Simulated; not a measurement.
A set of 12 reactions (ligand exchange), with CCSD(T)/CBS values in kJ/mol:

```csv
reaction,ΔE
`B/C=C(/C)F` + `C#CS` → `BSC#C` + `C=C(C)F`,-27.4
`C[O][SnH2][Br]` + HCl → `[Cl][SnH2][Br]` + CH₃OH,-63.6
`NBCBr` + H₂Se → `NB[SeH]` + `CBr`,-46.2
`[F][Sn]([F])([F])[GeH3]` + HI → `[F][Sn]([F])([F])[I]` + GeH₄,-33.8
`COB(OC)OC` + NH₃ → `COB(N)OC` + CH₃OH,38.4
`N[SiH]([SiH3])CCl` + `C[O][In]([OH])[OH]` → `C[O][In]([OH])[O][SiH3]` + `N[SiH2]CCl`,-106.9
`C=C[SiH](O)Cl` + HCl → `C=C[SiH](Cl)Cl` + H₂O,0.9
`[Cl][GeH2][Br]` + HBr → `[Br][GeH2][Br]` + HCl,-9.1
`CCB(C)[SiH3]` + H–F → `CB(F)[SiH3]` + `CC`,-140.6
`[F][Ge]([F])([F])[F]` + H₂Se → `[F][Ge]([F])([F])[SeH]` + H–F,-13.9
`CNBB(O)S` + CH₃OH → `COB(O)S` + `BNC`,-143.3
`N[SiH2][Se][SiH3]` + `C[O][In]([OH])[OH]` → `C[O][In]([OH])[O][SiH3]` + `N[SiH2][SeH]`,-34.8
```

Calculated with an electronic-structure code (gas phase, PBE0-D4/def2-TZVP geometries, no zero-point term in ΔE). CCSD(T)/CBS adds triple-zeta CCSD(T) − MP2 to the extrapolated MP2 energy (def2 sets, frozen cores). This one scheme is used for every species. DFT in def2-TZVPP. B3LYP here is the variant with VWN-RPA as its local correlation; programs differ in this. Elements past krypton have def2 core potentials. For Br, Ge, I, In, Se, Sn outer-core shells are correlated without core-valence functions, which leaves a few kJ/mol of doubt a bond. Scalar relativity is left out up to krypton. One conformer a species, not always the lowest.

Q: Give the mean, mean absolute and largest difference (level minus CCSD(T)/CBS, kJ/mol) for: PBE-D4, ωB97X-V, ωB97M-V, B2PLYP, PBE, r2SCAN, PBE0, B3LYP, HF/def2-TZVPP, CCSD/def2-TZVPP, CCSD(T)/def2-TZVPP, SCS-MP2/def2-QZVPP, HF/CBS(def2), MP2/CBS(def2). (Estimate.)

A: The calculation gave: 
```json
{"level": "PBE-D4", "mean": "2.7", "mean absolute": "9.0", "largest": "29.8"}
{"level": "ωB97X-V", "mean": "0.9", "mean absolute": "4.1", "largest": "-11.5"}
{"level": "ωB97M-V", "mean": "0.0", "mean absolute": "3.8", "largest": "-10.0"}
{"level": "B2PLYP", "mean": "-0.3", "mean absolute": "5.8", "largest": "-18.3"}
{"level": "PBE", "mean": "1.9", "mean absolute": "9.5", "largest": "28.8"}
{"level": "r2SCAN", "mean": "-0.7", "mean absolute": "5.1", "largest": "-14.6"}
{"level": "PBE0", "mean": "0.0", "mean absolute": "6.9", "largest": "18.1"}
{"level": "B3LYP", "mean": "0.3", "mean absolute": "7.8", "largest": "-26.2"}
{"level": "HF/def2-TZVPP", "mean": "-2.4", "mean absolute": "21.0", "largest": "66.9"}
{"level": "CCSD/def2-TZVPP", "mean": "1.6", "mean absolute": "5.8", "largest": "14.0"}
{"level": "CCSD(T)/def2-TZVPP", "mean": "1.5", "mean absolute": "3.6", "largest": "11.3"}
{"level": "SCS-MP2/def2-QZVPP", "mean": "-1.8", "mean absolute": "4.0", "largest": "-12.0"}
{"level": "HF/CBS(def2)", "mean": "-2.7", "mean absolute": "21.9", "largest": "66.3"}
{"level": "MP2/CBS(def2)", "mean": "-3.3", "mean absolute": "5.0", "largest": "-16.4"}
```

The largest T1 diagnostic in the set is 0.017, for `C[O][In]([OH])[OH]` (customary mark 0.02).

CCSD(T)/CBS is a level of theory with its own doubt, and the functionals carry their triple-zeta basis error, so these figures describe this set and don't rank the functionals.

Wall times of runs on species here (2 to 16 atoms): PBE-D4/def2-TZVPP single point (40 runs), 0.2 to 9 s each on 2 to 8 threads, plus one NVIDIA H100 GPU for one of the runs; wB97X-V/def2-TZVPP single point (40 runs), 0.4 to 27 s each on 2 to 8 threads, plus one NVIDIA H100 GPU for one of the runs; wB97M-V/def2-TZVPP single point (40 runs), 0.55 to 38 s each on 2 to 8 threads, plus one NVIDIA H100 GPU for one of the runs; CCSD(T)/def2-QZVPP single point (13 runs), 0.75 s to 4.8 min each on 2 threads, plus one NVIDIA H100 GPU for 2 of the runs; PBE0-D4/def2-TZVP relaxation (40 runs), 0.65 s to 2.7 min each on 2 to 8 threads, plus one NVIDIA H100 GPU for 4 of the runs; PBE0-D4/def2-TZVP vibrational analysis (34 runs), 0.8 s to 4.1 min each on 2 to 8 threads, plus one NVIDIA H100 GPU for one of the runs. They ran on various AMD EPYC, Arm Neoverse and Intel Xeon processors (where recorded). Some hosts and some GPUs were shared, so the times are rough. The program was a development build.
